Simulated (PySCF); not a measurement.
tin monoxide (OSn), singlet, geometry from GFN2-xTB (such geometries of metal compounds can be far from the true shape) (core potentials on Sn).

Here is a job for PySCF.
```python
from pyscf import gto, scf, dft

mol = gto.Mole()
mol.atom = '''
    Sn   -0.00000000   -0.00000000   -0.24879316
    O     0.00000000    0.00000000    1.55495727
'''
mol.basis = 'def2-svp'
mol.ecp = {'Sn': 'def2-svp'}
mol.verbose = 4
mol.build()

mf = dft.RKS(mol)
mf.xc = 'b97m_v'
mf = mf.density_fit(auxbasis='def2-universal-jkfit')
mf.kernel()
```

Problem. What dipole moment does DF-B97M-V/def2-SVP (PySCF) give?

Solution. 3.72 D

Problem. What is the computed number of basis functions (DF-B97M-V/def2-SVP)?

Solution. 40

Problem. Give the total energy at the level DF-B97M-V/def2-SVP.

Solution. -289.4118 Eh

Problem. Estimate the HOMO-LUMO gap that DF-B97M-V/def2-SVP returns for this input.

Solution. 3.86 eV

Problem. Estimate the nuclear repulsion energy that DF-B97M-V/def2-SVP returns for this input.

Solution. 51.6342 Eh

Problem. Roughly what does it cost on one core?

Solution. roughly 24 core-seconds.
